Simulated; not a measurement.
InH2(NCO) (CH2InNO). The state is a triplet with charge 0. Geometry PBE0-D4/def2-SVP, that of the neutral singlet; atoms count from 1.

```xyz
6

In   -0.0116   -1.3066    0.5094
H     0.0204   -1.3257    2.2194
H    -0.0447   -2.4927   -0.7225
N    -0.0148    0.5953   -0.2465
C     0.0129    1.7161   -0.6707
O     0.0377    2.8135   -1.0891
```

In the def2 sets In takes a core potential; there is no spin–orbit coupling. At PBE0-D4/def2-TZVP a singlet of charge 0 lies 4.46 eV below the triplet at the same geometry.

(1) Estimate the Mulliken populations from the PBE0/def2-TZVP orbitals of the program.

(2) Where does the spin sit?

(3) And the Mayer bond orders between heavy atoms (over 0.3)?

## Answers

(1) 
| atom | charge (e) | spin (α − β) |
| --- | --- | --- |
| In1 | -0.01 | 1.03 |
| H2 | 0.03 | 0.18 |
| H3 | 0.03 | 0.18 |
| N4 | -0.21 | 0.35 |
| C5 | 0.33 | -0.01 |
| O6 | -0.17 | 0.27 |
Mulliken values depend strongly on the basis.

(2) Summed by element: In 1.03, H 0.36, N 0.35, C -0.01, O 0.27, of 2 unpaired in all. Largest on single atoms: In1 1.03, N4 0.35, O6 0.27.

(3) In1–N4 0.78 (2.05 Å); N4–C5 1.92 (1.20 Å); C5–O6 2.02 (1.17 Å).
